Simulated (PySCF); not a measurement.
# Correlation energy of Al⁺ (aluminium, charge +1)

[Ne] 3s1 4s1, high-spin 3S determinant (an excited configuration). All numbers are calculated (PySCF 2.14, the non-relativistic Hamiltonian (point nucleus), in aug-cc-pwCVTZ). Frozen: 1s2; 10 electrons correlated.

| level | correlation energy (mhartree) |
| --- | --- |
| CCSD | -255.13 |
| (T) | -2.06 |
| CCSD(T) | -257.19 |

Diagnostics: T1 = 0.0072, D1 = 0.0302, largest double amplitude 0.051.

Question: Is a single reference adequate?

Answer: Yes: T1 lies below 0.03 and no double amplitude reaches 0.07.
